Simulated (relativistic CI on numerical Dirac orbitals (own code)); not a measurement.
# Judd-Ofelt analysis for Cm⁵⁺

These numbers are calculated, not measured: Dirac-Coulomb-Breit CI, separate exchange-only KLI orbitals for each configuration, model QED (radiative potential, 1s self-energy scaled to tabulated hydrogen-like ionisation energies), valence Slater integrals scaled by 0.75 (own radial code, finite nucleus).

Configuration 5f⁵ alone, in intermediate coupling. Take Ω₂ = 5.17, Ω₄ = 1.71, Ω₆ = 3.45 (10⁻²⁰ cm²) and refractive index n = 1.99 as given. A_ED = 64π⁴e²ν³ n(n² + 2)²/[27h(2J + 1)] Σ Ω_λ |U^λ|², in Gaussian units with ν in cm⁻¹, and A_MD is n³ times the free-ion magnetic-dipole rate; a dash marks a rate that is forbidden or under 2 % of the level's free-ion decay.

Emitting level ⁶F°5/2 at 9260 cm⁻¹ (radiative decay alone: multiphonon quenching in a host is left out, and the level can lie too high or too low):

| To | ν (cm⁻¹) | U² squared | U⁴ squared | U⁶ squared | Free-ion A(M1) (s⁻¹) |
| --- | --- | --- | --- | --- | --- |
| ⁶H°5/2 | 9260 | 0.0101 | 0.3766 | 0.0000 | 11.8 |
| ⁶H°7/2 | 3852 | 0.3072 | 0.0083 | 0.1147 | 0.284 |

(1) Give the rates, branching ratios and the radiative lifetime.

## Answers

(1) The rates are:

```tsv
To	λ (nm)	A_ED (s⁻¹)	A_MD (s⁻¹)	β (%)
⁶H°5/2	1080	523	92.9	84.8
⁶H°7/2	2596	108	2.24	15.2
```

τ_rad = 1.38e-03 s. Computed level positions enter as ν³, so measured ones would change the rates. For the strongest line (1080 nm) and an assumed effective width Δλ = 35 nm (300 cm⁻¹), the Füchtbauer-Ladenburg formula σ = λ⁴A/(8πcn²Δλ) gives a peak emission cross-section of 0.8 × 10⁻²⁰ cm². The line to ⁶H°7/2 has a large U² element and is therefore hypersensitive to the surroundings through Ω₂.

Time and hardware: the run behind this took 0.18 s on one thread (processor not recorded).
